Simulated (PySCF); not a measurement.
## Vibration and rotation of AtPb⁺

RHF-CCSD(T) constants of AtPb⁺, ¹Σ⁺ (singlet), closed shell (basis At def2-SVP with ECP60, Pb def2-SVP with ECP60; scalar-relativistic core potentials; PySCF 2.14; masses 209.9871 and 207.9766 u):

* ωe: 167.8 cm⁻¹
* ωexe: 0.214 cm⁻¹
* Be: 0.020473 cm⁻¹
* αe: 3.52e-05 cm⁻¹
* D (centrifugal): 1.22e-09 cm⁻¹

Q: Estimate the standard entropy (1 bar) and heat capacity of the ideal gas at 298.15 K, rigid rotor with B0 and harmonic oscillator at the fundamental.

A: Translation (Sackur–Tetrode, M = 417.96 u): 184.1 J/(mol K). Rotation: q = kT/(σB0) = 10100 with σ = 1, 85.0. Vibration: x = hcν0/kT = 0.808, 10.31. S° = 279.4 J/(mol K); Cp = 7R/2 + 7.88 = 37.0 J/(mol K).

Correlated steps freeze 8 core orbitals. These are scalar-relativistic numbers at best; spin–orbit coupling would shift them, the dissociation energy most.
